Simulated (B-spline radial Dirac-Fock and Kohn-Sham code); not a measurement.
**X-ray scattering factor of Sb³⁵⁺**

System: antimony as Sb³⁵⁺ in the configuration [Ne] 3s2 3p4.

Input file task.json (cfg lists n, l and occupation; rrms is the nuclear radius in fm):

```json
{"items": [{
  "Z": 51,
  "q": 35,
  "cfg": [[1, 0, 2], [2, 0, 2], [2, 1, 6], [3, 0, 2], [3, 1, 4]],
  "A": 121,
  "rrms": 4.6802,
  "do": ["scatter"],
  "s": [0.0, 0.08, 0.1, 0.12, 0.14, 0.18, 0.22, 0.26, 0.32, 0.39, 0.48, 0.58, 0.71, 0.87, 1.06, 1.29, 1.57, 1.92, 2.34, 2.85, 3.48, 4.24, 5.18],
  "pz": [0, 0.1, 0.14, 0.2, 0.29, 0.41, 0.59, 0.84, 1.2, 1.7, 2.4, 3.4, 4.9, 7.0, 10.0, 14.0, 20.0, 29.0, 41.0, 59.0, 83.0],
  "hv_scatter": [1000, 2000, 17479.3, 20000, 50000, 200000, 500000, 1000000]
}]}
```

Command: `python xray_run.py task.json out`

Calculated with a radial finite-basis atomic code, using relativistic Hartree-Fock (Dirac-Fock) wave functions, averaged over the configuration. f₀ is the Fourier transform of the spherical electron density, S the Waller-Hartree incoherent function, and s = sin θ/λ.

| s (Å⁻¹) | f₀ | S |
| --- | --- | --- |
| 0 | 16.000 | 0.000 |
| 0.08 | 15.967 | 0.039 |
| 0.1 | 15.948 | 0.062 |
| 0.12 | 15.925 | 0.088 |
| 0.14 | 15.899 | 0.120 |
| 0.18 | 15.833 | 0.197 |
| 0.22 | 15.752 | 0.293 |
| 0.26 | 15.655 | 0.406 |
| 0.32 | 15.483 | 0.605 |
| 0.39 | 15.242 | 0.880 |
| 0.48 | 14.876 | 1.290 |
| 0.58 | 14.405 | 1.803 |
| 0.71 | 13.714 | 2.530 |
| 0.87 | 12.785 | 3.459 |
| 1.06 | 11.642 | 4.531 |
| 1.29 | 10.311 | 5.701 |
| 1.57 | 8.895 | 6.889 |
| 1.92 | 7.529 | 8.060 |
| 2.34 | 6.399 | 9.165 |
| 2.85 | 5.453 | 10.260 |
| 3.48 | 4.502 | 11.381 |
| 4.24 | 3.474 | 12.446 |
| 5.18 | 2.479 | 13.371 |

f₀ starts at the number of electrons, 16, and has fallen to half at s ≈ 1.80 Å⁻¹. The sum of ⟨r²⟩ over the electrons is 0.7054 bohr².
